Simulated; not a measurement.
Species: Al2+. Configuration: [Ne] 3s1 (the NIST ground configuration).

Calculated with a radial shooting solver on a logarithmic mesh with Libxc functionals: Dirac Kohn-Sham, Wu-Cohen GGA, spin-unpolarised, spherical densities, point nucleus.

Energy parts (Ry):
| part | energy |
|---|---|
| total | -483.10916 |
| kinetic | 484.23462 |
| electron-nucleus | -1140.04878 |
| Hartree | 208.22964 |
| exchange-correlation | -35.52464 |

Orbitals (lengths in bohr, moments of r in powers of bohr; r(max) is where P^2 peaks):
| orbital | occ. | eigenvalue (Ry) | <r^2> | r(max) |
|---|---|---|---|---|
| 1s1/2 | 2 | -112.5270 | 0.01949 | 0.07841 |
| 2s1/2 | 2 | -9.44995 | 0.4686 | 0.4966 |
| 2p1/2 | 2 | -6.65872 | 0.4554 | 0.4263 |
| 2p3/2 | 4 | -6.62601 | 0.4586 | 0.4279 |
| 3s1/2 | 1 | -1.73792 | 5.586 | 1.924 |

The highest occupied level is 3s1/2 at -23.646 eV. The density falls to 0.001 e/bohr^3 at r = 3.38 bohr.

The calculation behind this took 0.08 s on one thread of Arm Neoverse N1. The host was shared with other jobs, which can slow a run.
